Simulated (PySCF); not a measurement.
**Finite-field polarisability of At⁺ (astatine, charge +1)**

[Xe] 4f14 5d10 6s2 6p4, high-spin 3P determinant. Calculation: PySCF 2.14, in aug-cc-pVTZ-DK3; the spin-free X2C one-electron Hamiltonian (Gaussian nucleus). Frozen: [Xe] 4f14 5d10. Energy changes in a uniform field (μhartree):

```csv
axis,F (au),HF,MP2,CCSD,CCSD(T)
x,0.003,-102.119,-103.323,-103.336,-103.496
x,0.006,-408.559,-413.379,-413.429,-414.071
y,0.0028,-98.914,-100.301,-100.129,-100.397
y,0.0056,-395.792,-401.344,-400.657,-401.731
```

By symmetry the remaining axis equals x.

Derive α along x at CCSD(T) from the two fields.

With ΔE = −αF²/2 − γF⁴/24, α = −(16 ΔE(F) − ΔE(2F))/(6F²) = 23.00 bohr³.

And the mean polarisability at each level?

The components xx, yy, zz at CCSD(T) are 23.00, 25.61, 23.00, the third axis being equal by symmetry to one of the two computed. Means: HF 23.54, MP2 23.83, CCSD 23.82, CCSD(T) 23.87 bohr³.

Spin-orbit coupling is strong in this species (close to jj coupling), so the high-spin LS determinant is a model state, not a physical level.

The PySCF run behind this took 25 s of wall time on one thread of Arm Neoverse V1. The host was shared, so the time is rough. Work shared with other runs, such as the integrals, isn't counted.
